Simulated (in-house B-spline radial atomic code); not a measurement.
Spin-orbit splittings of orbital energies (j = l + 1/2 less j = l - 1/2) and ratios of mean radii (lower j over upper j) along the 44-electron series, configuration [Kr] 4d8. Computed with a radial B-spline atomic code at the basis-set limit: Dirac-Hartree-Fock, average of the configuration, finite nuclei.

| ion | Z | splitting of 4d (eV) | radius ratio of 4d | splitting of 3p (eV) | radius ratio of 3p | splitting of 4p (eV) | radius ratio of 4p |
| --- | --- | --- | --- | --- | --- | --- | --- |
| Ra44+ | 88 | 44.992 | 0.97829 | 722.21 | 0.89826 | 222.93 | 0.92542 |
| Ac45+ | 89 | 47.774 | 0.9778 | 765.66 | 0.89555 | 237.43 | 0.92347 |
| Th46+ | 90 | 50.685 | 0.9773 | 811.35 | 0.89277 | 252.7 | 0.92148 |
| Pa47+ | 91 | 53.727 | 0.9768 | 859.44 | 0.88993 | 268.82 | 0.91943 |
| U48+ | 92 | 56.906 | 0.97628 | 909.97 | 0.88704 | 285.79 | 0.91734 |
| Np49+ | 93 | 60.224 | 0.97576 | 963.16 | 0.88406 | 303.69 | 0.9152 |
| Pu50+ | 94 | 63.686 | 0.97523 | 1019.02 | 0.88104 | 322.52 | 0.91301 |
| Am51+ | 95 | 67.298 | 0.97469 | 1077.8 | 0.87793 | 342.37 | 0.91076 |
| Cm52+ | 96 | 71.062 | 0.97415 | 1139.63 | 0.87475 | 363.28 | 0.90846 |
| Bk53+ | 97 | 74.983 | 0.9736 | 1204.6 | 0.8715 | 385.3 | 0.9061 |

(1) With what power of Z does the column «splitting of 3p (eV)» change over this range?

Answers

(1) A fit of the logarithm of its size against log Z from Z = 88 to 97 has slope 5.25. An unscreened hydrogenic electron would give 4 at low Z; screening and relativity both raise the apparent power.

Cost: 10 timed runs behind this took 0.41 to 1.3 s of wall time each (median 0.64 s), on one thread (processor not recorded).
